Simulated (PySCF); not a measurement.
**Ac(NH2)3 at several levels of theory**

Computed with PySCF 2.14.0 (density fitting, no spin-orbit coupling) at the geometry relaxed with r2SCAN:

```xyz
10
Ac(NH2)3 (singlet)
Ac    0.0000    0.0000    0.0000
N     2.3822    0.0000    0.0000
H     3.0124   -0.8077   -0.0002
H     3.0125    0.8077    0.0002
N    -1.1911    2.0630    0.0000
H    -0.8067    3.0127   -0.0002
H    -2.2057    2.2050    0.0002
N    -1.1911   -2.0630    0.0000
H    -2.2057   -2.2050   -0.0002
H    -0.8068   -3.0127    0.0002
```

| level | basis | state | HOMO (eV) | gap (eV) | charge on Ac1 (e) | population of f-type functions on Ac1 (core shells left out) | dipole about the centre of mass (D) | largest force component (eV/Å) |
| --- | --- | --- | --- | --- | --- | --- | --- | --- |
| r2SCAN | Ac Stuttgart RSC 1997 with ECP60, N def2-SVP, H def2-SVP | singlet | -4.78 | 3.35 | 0.83 | 0.42 | 0.00 | 0.02 |
| r2SCAN | Ac Stuttgart RSC 1997 with ECP60, N def2-TZVP, H def2-TZVP | singlet | -4.88 | 3.43 | 1.28 | 0.35 | 0.00 | 0.42 |

Charges are Mulliken's, which hang on the basis. The relaxation used the grid (50, 194), these runs (75, 302) or, all-electron (x2c bases, spin-free X2C Hamiltonian), (99, 590).

**Question.** Order these levels, in the first row's basis, by the HOMO–LUMO gap they give here, smallest first.
A. TPSS
B. M06-L
C. CAM-B3LYP
D. PBE0

**Answer.** A (2.92 eV), B (3.63 eV), D (4.59 eV), C (6.57 eV).

**Question.** And their other results?

**Answer.** 
```csv
level,state,HOMO (eV),gap (eV),charge on Ac1 (e),population of f-type functions on Ac1 (core shells left out),dipole about the centre of mass (D),largest force component (eV/Å)
PBE0,singlet,-5.84,4.59,0.86,0.42,0.00,0.09
TPSS,singlet,-4.59,2.92,0.74,0.44,0.00,0.27
M06-L,singlet,-4.52,3.63,1.03,0.41,0.00,0.17
CAM-B3LYP,singlet,-7.22,6.57,0.84,0.42,0.00,0.13
```

In the first row's basis the gap widens with exact exchange: 2.9 to 3.6 eV for TPSS, r2SCAN, M06-L (none); 4.6 eV for PBE0 (a fixed share); 6.6 eV for CAM-B3LYP (rising or full at long range).

No frequency check is given that shows the relaxed geometry to be a minimum.

Run times: 6 timed runs behind this (inputs of 10 atoms) needed 8.3 to 50 s of wall time each (median 13 s), on 4 threads of Arm Neoverse V1. The hosts were shared, so the times are rough.
